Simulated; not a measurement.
Two members of one family (Series InMe2X), computed with an electronic-structure code in the gas phase; def2 core potentials for In, no spin–orbit coupling. The two geometries come from different levels. Binding counts from free atoms in the multiplicity of their measured ground term, without zero-point energy. A dash marks a value that wasn't run or was left out as unsound. The structures are stationary points that may keep the symmetry of their start. Remarks come from the PBE and PBE0 runs and from stability tests at other levels; not every state was tested. HOMO above LUMO (over both spins in singlets and doublets, within one spin in higher multiplets; at PBE or PBE0), or a gap under 0.15 eV within one spin, warns that the state may not be the lowest or that an electron is smeared out.

First: InMe2(PH2) (singlet, charge 0, PBE0-D4/def2-SVP geometry).

```xyz
12

In    0.0085   -0.1521    0.0735
C    -1.9740    0.3698   -0.6384
H    -2.4591    1.0575    0.0702
H    -2.5932   -0.5386   -0.6996
H    -1.9388    0.8418   -1.6301
C     1.7963    0.0357   -1.1395
H     2.6980   -0.2583   -0.5842
H     1.9100    1.0768   -1.4796
H     1.7069   -0.6015   -2.0340
P     0.2045   -1.1732    2.3743
H     1.3572   -0.4016    2.7178
H    -0.7162   -0.2563    2.9697
```

| level | HOMO (eV) | LUMO (eV) | gap (eV) | vertical IE (eV) | vertical triplet (eV) | binding per atom (eV) |
| --- | --- | --- | --- | --- | --- | --- |
| PBE-D4/def2-TZVP | -5.59 | -1.86 | 3.73 | 8.30 | 3.73 | 3.34 |
| PBE0-D4/def2-TZVP | -6.59 | -1.15 | 5.44 | 8.42 | 3.87 | 3.31 |
| HSE06-D4/def2-TZVP | -6.20 | -1.51 | 4.69 | – | – | 3.31 |
| CAM-B3LYP-D4/def2-TZVP | -7.77 | -0.35 | 7.42 | – | – | 3.32 |
| ωB97M-V/def2-TZVP | -8.59 | 0.28 | 8.87 | – | – | 3.33 |

Remarks: gap within one spin near zero at PBE or PBE0 (+1 doublet), gap within one spin near zero at PBE or PBE0 (triplet).

Second: InMe2(NH2) (singlet, charge 0, r2SCAN-D4/def2-SVP geometry).

```tsv
atom	x (Å)	y (Å)	z (Å)
In1	-0.0382	0.0307	0.0349
C2	-0.8242	-1.8179	-0.7737
H3	-1.9161	-1.8524	-0.6490
H4	-0.3819	-2.6769	-0.2462
H5	-0.5816	-1.9131	-1.8425
C6	1.9088	0.9652	-0.1152
H7	2.0044	1.7657	0.6337
H8	2.0339	1.4037	-1.1168
H9	2.7136	0.2307	0.0383
N10	-1.3819	1.0846	1.1403
H11	-2.3481	0.8120	1.2932
H12	-1.1889	1.9678	1.6030
```

Q: What does the change do? Estimate second minus first.

A: 
```
                 level  Δ HOMO (eV)  Δ LUMO (eV)  Δ gap (eV)  Δ vertical IE (eV)  Δ vertical triplet (eV)  Δ binding per atom (eV)
      PBE-D4/def2-TZVP         0.38         0.79        0.41                0.14                     0.68                     0.18
     PBE0-D4/def2-TZVP         0.08         0.79        0.70                0.15                     0.70                     0.16
    HSE06-D4/def2-TZVP         0.10         0.79        0.68                   –                        –                     0.16
CAM-B3LYP-D4/def2-TZVP        -0.18         0.74        0.92                   –                        –                     0.17
     ωB97M-V/def2-TZVP        -0.31         0.65        0.96                   –                        –                     0.16
```

Remarks: gap within one spin near zero at PBE or PBE0 (+1 doublet), gap within one spin near zero at PBE or PBE0 (triplet).

Time and hardware: 20 timed runs behind this (inputs of 12 atoms) took 1.7 to 58 s of wall time each (median 6.8 s), on 4 threads of Arm Neoverse V2 or Intel Xeon at 2.5 GHz. Of these: PBE-D4/def2-TZVP single point (6 runs), 1.7 to 7 s each; CAM-B3LYP-D4/def2-TZVP single point (2 runs), 2.7 to 6.5 s each; PBE0-D4/def2-TZVP single point (6 runs), 2.3 to 14 s each; wB97M-V/def2-TZVP single point (2 runs), 7.5 to 15 s each; r2SCAN-D4/def2-SVP relaxation, 17 s; PBE0-D4/def2-SVP relaxation, 58 s. Launch command: `dft run in.yaml --threads 4 --pin off --events-out ev --progress --plain --max-ram 3916MiB`. The times give a sense of scale, and aren't a controlled comparison. The hosts were shared with other jobs. The program was a development build.
